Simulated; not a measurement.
Reaction (formal exchange of groups at the Se–C bond): `N=C([SeH])[SiH2]Cl` + `C=C(N)CN` → `C=C([SeH])CN` + `N=C(N)[SiH2]Cl`

Computed with an electronic-structure code on PBE0-D4/def2-TZVP structures; ΔE is electronic, products minus reactants. CBS: MP2 limit from def2 TZ/QZ plus the TZ coupled-cluster correction, frozen cores. Functionals use def2-TZVPP. B3LYP here is the variant with VWN-RPA as its local correlation; programs differ in this. For Se outer-core shells are correlated without core-valence functions, which leaves a few kJ/mol of doubt a bond. Scalar relativity is left out up to krypton. One conformer a species, not always the lowest.

`N=C([SeH])[SiH2]Cl`:

Cartesian coordinates in Å:
```
N 0.256 -1.743 -0.865
C 0.167 -0.496 -0.698
Se 0.443 0.620 -2.237
Si -0.208 0.431 0.903
Cl -0.452 -0.974 2.377
H 0.095 -2.247 0.009
H 0.232 1.880 -1.505
H 0.924 1.317 1.256
H -1.457 1.210 0.760
```

`C=C(N)CN`:

Cartesian coordinates in Å:
```
C 0.031 -1.221 1.379
C 0.008 -0.106 0.641
N 0.537 1.112 1.013
C -0.695 -0.053 -0.687
N 0.149 0.587 -1.690
H -0.458 -2.118 1.027
H 0.505 -1.254 2.354
H 0.823 1.669 0.219
H 1.213 1.091 1.759
H -1.591 0.567 -0.572
H -1.026 -1.064 -0.950
H -0.386 0.828 -2.513
H 0.890 -0.039 -1.981
```

`C=C([SeH])CN`:

Z-matrix (Å, degrees):
```
C
N 1 1.452
C 1 1.502 2 112.0
H 1 1.095 2 107.5 3 119.0
H 1 1.100 2 114.0 3 -122.2
H 2 1.012 1 111.0 3 69.7
H 2 1.011 1 111.1 3 -170.0
Se 3 1.906 1 116.2 2 52.6
C 3 1.328 1 122.6 2 -130.8
H 8 1.472 3 91.8 1 -24.8
H 9 1.083 3 122.5 1 -178.9
H 9 1.085 3 120.1 1 0.3
```

`N=C(N)[SiH2]Cl`:

```xyz
10

N     1.309    0.599    0.923
C     0.180    0.289    0.413
N    -1.066    0.639    0.812
Si    0.457   -0.796   -1.102
Cl   -1.382   -1.320   -1.906
H     1.237    1.194    1.752
H    -1.871    0.289    0.324
H    -1.212    1.197    1.636
H     1.148   -2.042   -0.716
H     1.201   -0.049   -2.136
```

```tsv
level	ΔE (kJ/mol)	difference from CCSD(T)/CBS
PBE-D4	-11.6	0.7
r2SCAN-D4	-11.5	0.8
PBE0-D4	-13.4	-1.1
B3LYP-D4	-12.4	-0.1
B2PLYP	-13.5	-1.2
PBE	-11.5	0.8
r2SCAN	-11.5	0.8
PBE0	-13.2	-0.9
B3LYP	-12.1	0.2
HF/def2-TZVPP	-14.4	-2.1
MP2/def2-TZVPP	-16.7	-4.4
CCSD/def2-TZVPP	-12.6	-0.3
MP2/def2-QZVPP	-16.5	-4.2
SCS-MP2/def2-QZVPP	-15.0	-2.7
HF/CBS(def2)	-13.7	-1.4
MP2/CBS(def2)	-16.7	-4.4
CCSD(T)/CBS	-12.3	0
```

Largest T1 diagnostic among the species: 0.013.

CCSD(T)/CBS has its own doubt, a few kJ/mol and more with outer-core shells, so smaller differences from it don't rank the levels.

Wall-clock times of runs on species here (9 to 13 atoms): PBE-D4/def2-TZVPP single point (4 runs), 2.2 to 3.7 s each; PBE0-D4/def2-TZVPP single point (4 runs), 2 to 5 s each; r2SCAN-D4/def2-TZVPP single point (4 runs), 3.8 to 7.5 s each; MP2/def2-QZVPP single point (4 runs), 21 to 46 s each; PBE0-D4/def2-TZVP vibrational analysis, 2.2 min; CCSD(T)/def2-TZVPP single point (4 runs), 2.3 to 7.2 min each. They ran on 4 threads of Arm Neoverse V1 or Arm Neoverse V2. The hosts were shared with other jobs. The program was a development build.
